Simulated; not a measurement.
Born–Oppenheimer molecular dynamics of BrH$_{2}$OSi (5 atoms, charge 0, multiplicity 2). It starts at the highest image of a converged band, a first-order saddle point between two minima.

Computed with an electronic-structure code, UKS B3LYP-D4/def2-SVP.

```yaml
ensemble: NVE (velocity Verlet)
time_step: 0.5 fs
steps_asked: 200
starting_velocities_drawn_for: 300 K
seed: 4049
```

Frames 2.5 fs apart, positions in Å, forces in eV/Å.

Velocities at 0.0 fs (Å/ps):

```
O -1.29 5.29 -1.05
Si 0.40 -3.65 2.04
Br 0.29 0.56 -0.34
H -13.25 -25.77 -18.43
H -0.80 -1.02 4.92
```

```xyz
5
Properties=species:S:1:pos:R:3:forces:R:3 time_fs=0.0 energy_less_start_eV=0.000 T=300
O -1.412 -0.298 0.338 0.00 0.00 0.00
Si 0.130 0.137 0.010 0.00 -0.01 0.00
Br 1.756 -1.376 0.069 0.00 0.00 0.00
H -1.101 0.048 -0.998 0.00 0.00 0.00
H 0.677 1.415 0.540 0.00 0.00 0.00
5
Properties=species:S:1:pos:R:3:forces:R:3 time_fs=2.5 energy_less_start_eV=0.019 T=251
O -1.415 -0.285 0.336 -0.09 -0.07 -0.17
Si 0.131 0.128 0.015 -0.28 0.18 -0.34
Br 1.756 -1.375 0.068 0.08 -0.09 0.04
H -1.130 -0.016 -1.039 0.31 0.05 0.53
H 0.675 1.411 0.552 -0.02 -0.08 -0.05
5
Properties=species:S:1:pos:R:3:forces:R:3 time_fs=5.0 energy_less_start_eV=0.038 T=203
O -1.419 -0.272 0.332 -0.20 -0.15 -0.34
Si 0.131 0.119 0.019 -0.26 0.33 -0.48
Br 1.757 -1.373 0.067 0.16 -0.18 0.07
H -1.143 -0.077 -1.049 0.32 0.09 0.80
H 0.672 1.403 0.561 -0.01 -0.09 -0.05
5
Properties=species:S:1:pos:R:3:forces:R:3 time_fs=7.5 energy_less_start_eV=0.013 T=267
O -1.423 -0.259 0.328 -0.31 -0.24 -0.63
Si 0.131 0.112 0.022 0.17 0.51 -0.43
Br 1.758 -1.372 0.066 0.23 -0.29 0.13
H -1.138 -0.133 -1.012 -0.11 0.05 0.92
H 0.668 1.391 0.567 0.01 -0.03 0.02
5
Properties=species:S:1:pos:R:3:forces:R:3 time_fs=10.0 energy_less_start_eV=-0.087 T=527
O -1.429 -0.248 0.320 -0.31 -0.35 -1.30
Si 0.131 0.105 0.025 1.20 0.89 -0.19
Br 1.759 -1.371 0.066 0.31 -0.44 0.22
H -1.143 -0.186 -0.920 -1.22 -0.15 1.10
H 0.665 1.376 0.575 0.02 0.05 0.17
5
Properties=species:S:1:pos:R:3:forces:R:3 time_fs=12.5 energy_less_start_eV=-0.501 T=1594
O -1.435 -0.238 0.308 -0.21 -0.50 -1.67
Si 0.134 0.100 0.027 2.63 1.63 -0.03
Br 1.760 -1.371 0.065 0.39 -0.65 0.35
H -1.224 -0.249 -0.762 -2.78 -0.51 0.94
H 0.663 1.364 0.593 -0.03 0.03 0.41
5
Properties=species:S:1:pos:R:3:forces:R:3 time_fs=15.0 energy_less_start_eV=-0.954 T=2769
O -1.443 -0.229 0.293 0.10 0.32 5.55
Si 0.142 0.098 0.029 2.01 1.92 -0.65
Br 1.762 -1.371 0.065 0.45 -0.82 0.41
H -1.458 -0.344 -0.589 -2.42 -1.31 -5.83
H 0.659 1.353 0.636 -0.13 -0.11 0.51
5
Properties=species:S:1:pos:R:3:forces:R:3 time_fs=17.5 energy_less_start_eV=-1.565 T=4315
O -1.450 -0.220 0.290 -1.21 -1.09 -2.02
Si 0.155 0.101 0.029 0.13 1.68 -1.55
Br 1.764 -1.371 0.065 0.54 -0.95 0.44
H -1.827 -0.499 -0.636 0.79 0.63 2.62
H 0.647 1.335 0.709 -0.24 -0.27 0.52
5
Properties=species:S:1:pos:R:3:forces:R:3 time_fs=20.0 energy_less_start_eV=-0.913 T=2658
O -1.462 -0.215 0.283 -2.94 -1.96 -3.20
Si 0.168 0.107 0.026 -1.03 1.48 -1.62
Br 1.766 -1.372 0.066 0.59 -1.03 0.41
H -2.159 -0.627 -0.589 3.69 1.88 3.99
H 0.620 1.302 0.812 -0.30 -0.38 0.42
5
Properties=species:S:1:pos:R:3:forces:R:3 time_fs=22.5 energy_less_start_eV=-1.416 T=3941
O -1.484 -0.217 0.266 -1.66 -1.29 -1.32
Si 0.178 0.117 0.020 -2.18 1.26 -1.09
Br 1.769 -1.374 0.066 0.56 -1.01 0.33
H -2.280 -0.647 -0.315 3.57 1.50 1.89
H 0.576 1.245 0.940 -0.29 -0.46 0.19
5
Properties=species:S:1:pos:R:3:forces:R:3 time_fs=25.0 energy_less_start_eV=-1.197 T=3412
O -1.508 -0.222 0.244 9.32 4.26 2.21
Si 0.184 0.129 0.011 -3.24 0.93 -0.13
Br 1.772 -1.377 0.067 0.45 -0.91 0.21
H -2.250 -0.610 0.051 -6.34 -3.84 -2.14
H 0.514 1.162 1.078 -0.18 -0.44 -0.16
5
Properties=species:S:1:pos:R:3:forces:R:3 time_fs=27.5 energy_less_start_eV=-1.290 T=3614
O -1.509 -0.216 0.227 -0.48 -0.79 0.13
Si 0.183 0.143 0.003 -3.30 0.53 0.77
Br 1.776 -1.380 0.068 0.35 -0.75 0.06
H -2.421 -0.708 0.341 3.37 1.25 -0.53
H 0.443 1.053 1.208 0.06 -0.24 -0.44
```

Of the whole run (100 fs, mean temperature of the second half 3286 K): The conserved energy stayed within 2.6 meV per atom of its start (net change 0.39 meV per atom), so the integration is sound. The system heated up, since it started high on the potential surface and ran downhill. A run of 0.1 ps of so small a system gives no equilibrium averages.

The run took 6.5 min on 2 threads of Arm Neoverse V1, with other jobs on the host, peak memory 0.2 GiB.
